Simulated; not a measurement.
Born–Oppenheimer molecular dynamics of BFH2Se (5 atoms, charge 0, multiplicity 1). It starts at the highest image of a converged band. Of that band: The profile has 2 maxima (images 2, 8) with wells between them (image 5): this band takes more than one step, which may be the mechanism or a detour left from its start path. Neighbouring images differ by up to 2.4 eV, so the band resolves the path poorly. A vibrational analysis at the climbing image gives one clearly imaginary mode, 360i cm⁻¹: a first-order saddle point.

Method: UKS PBE0/def2-SVP.

- ensemble: NVE (velocity Verlet)
- time step: 0.5 fs
- steps asked: 200
- starting velocities drawn for: 100 K
- seed: 3761

Frames 0.5 fs apart, positions in Å, forces in eV/Å.

Velocities at 0.0 fs (Å/ps):

```
F 0.53 -2.42 2.17
B 0.57 -0.34 1.61
Se -0.29 0.61 -1.00
H -2.92 -5.36 6.32
H 9.34 6.56 13.59
```

```xyz
5
Properties=species:S:1:pos:R:3:forces:R:3 time_fs=0.0 energy_less_start_eV=0.000 T=100
F 0.575 -1.201 1.486 0.00 0.00 0.00
B -0.208 -0.987 0.467 0.00 -0.01 0.00
Se -0.133 0.589 -0.638 0.00 0.01 0.00
H -1.333 0.011 -1.478 -0.01 -0.01 -0.01
H 1.150 1.514 0.122 0.01 0.00 0.00
5
Properties=species:S:1:pos:R:3:forces:R:3 time_fs=0.5 energy_less_start_eV=0.000 T=100
F 0.575 -1.202 1.487 -0.01 0.01 -0.01
B -0.208 -0.987 0.467 0.01 0.00 0.01
Se -0.134 0.590 -0.639 -0.01 -0.02 0.01
H -1.335 0.009 -1.475 0.02 0.02 0.00
H 1.155 1.517 0.129 -0.01 0.00 -0.01
5
Properties=species:S:1:pos:R:3:forces:R:3 time_fs=1.0 energy_less_start_eV=0.000 T=99
F 0.575 -1.204 1.488 -0.02 0.02 -0.03
B -0.207 -0.987 0.468 0.02 0.00 0.01
Se -0.134 0.590 -0.639 -0.03 -0.05 0.02
H -1.336 0.006 -1.472 0.05 0.04 0.02
H 1.159 1.520 0.135 -0.02 -0.01 -0.02
5
Properties=species:S:1:pos:R:3:forces:R:3 time_fs=1.5 energy_less_start_eV=0.001 T=98
F 0.575 -1.205 1.489 -0.03 0.03 -0.04
B -0.207 -0.987 0.469 0.03 0.01 0.02
Se -0.134 0.590 -0.640 -0.04 -0.08 0.03
H -1.338 0.003 -1.468 0.07 0.06 0.03
H 1.164 1.524 0.142 -0.03 -0.01 -0.03
5
Properties=species:S:1:pos:R:3:forces:R:3 time_fs=2.0 energy_less_start_eV=0.002 T=96
F 0.576 -1.206 1.490 -0.03 0.03 -0.06
B -0.207 -0.987 0.470 0.04 0.01 0.02
Se -0.134 0.590 -0.640 -0.06 -0.11 0.04
H -1.339 0.001 -1.465 0.10 0.08 0.04
H 1.169 1.527 0.149 -0.04 -0.02 -0.04
5
Properties=species:S:1:pos:R:3:forces:R:3 time_fs=2.5 energy_less_start_eV=0.003 T=93
F 0.576 -1.207 1.492 -0.04 0.04 -0.07
B -0.206 -0.987 0.471 0.04 0.02 0.02
Se -0.134 0.591 -0.641 -0.08 -0.14 0.05
H -1.340 -0.001 -1.462 0.12 0.10 0.05
H 1.173 1.530 0.155 -0.05 -0.02 -0.05
5
Properties=species:S:1:pos:R:3:forces:R:3 time_fs=3.0 energy_less_start_eV=0.003 T=91
F 0.576 -1.208 1.492 -0.05 0.05 -0.09
B -0.206 -0.988 0.471 0.05 0.02 0.03
Se -0.134 0.591 -0.641 -0.09 -0.17 0.05
H -1.340 -0.003 -1.458 0.14 0.12 0.06
H 1.177 1.533 0.162 -0.06 -0.02 -0.06
5
Properties=species:S:1:pos:R:3:forces:R:3 time_fs=3.5 energy_less_start_eV=0.004 T=89
F 0.576 -1.210 1.494 -0.05 0.06 -0.10
B -0.206 -0.988 0.472 0.06 0.03 0.03
Se -0.135 0.591 -0.641 -0.10 -0.20 0.06
H -1.341 -0.005 -1.455 0.16 0.13 0.07
H 1.181 1.536 0.168 -0.06 -0.02 -0.06
5
Properties=species:S:1:pos:R:3:forces:R:3 time_fs=4.0 energy_less_start_eV=0.005 T=87
F 0.577 -1.211 1.495 -0.06 0.07 -0.11
B -0.205 -0.988 0.473 0.06 0.03 0.03
Se -0.135 0.592 -0.642 -0.11 -0.23 0.07
H -1.340 -0.006 -1.451 0.17 0.14 0.07
H 1.185 1.539 0.174 -0.06 -0.01 -0.06
5
Properties=species:S:1:pos:R:3:forces:R:3 time_fs=4.5 energy_less_start_eV=0.006 T=85
F 0.577 -1.212 1.496 -0.06 0.07 -0.12
B -0.205 -0.988 0.474 0.07 0.04 0.03
Se -0.135 0.592 -0.642 -0.12 -0.25 0.09
H -1.340 -0.007 -1.447 0.17 0.15 0.06
H 1.190 1.542 0.180 -0.06 -0.01 -0.06
5
Properties=species:S:1:pos:R:3:forces:R:3 time_fs=5.0 energy_less_start_eV=0.006 T=84
F 0.577 -1.213 1.497 -0.07 0.08 -0.13
B -0.205 -0.988 0.475 0.07 0.04 0.03
Se -0.135 0.592 -0.643 -0.12 -0.28 0.10
H -1.339 -0.008 -1.443 0.17 0.16 0.06
H 1.193 1.545 0.186 -0.05 0.00 -0.06
5
Properties=species:S:1:pos:R:3:forces:R:3 time_fs=5.5 energy_less_start_eV=0.007 T=83
F 0.577 -1.214 1.498 -0.07 0.09 -0.14
B -0.204 -0.988 0.476 0.07 0.04 0.03
Se -0.135 0.592 -0.643 -0.12 -0.30 0.11
H -1.338 -0.009 -1.438 0.16 0.16 0.05
H 1.197 1.548 0.192 -0.04 0.00 -0.06
```

Of the whole run (100 fs, mean temperature of the second half 482 K): The conserved energy stayed within 0.0082 meV per atom of its start (net change 0.0042 meV per atom), so the integration is sound. The system heated up, since it started high on the potential surface and ran downhill. A run of 0.1 ps of so small a system gives no equilibrium averages.

Run time: 4.5 min on 2 threads of Arm Neoverse V2 (shared host), peak memory 0.19 GiB.
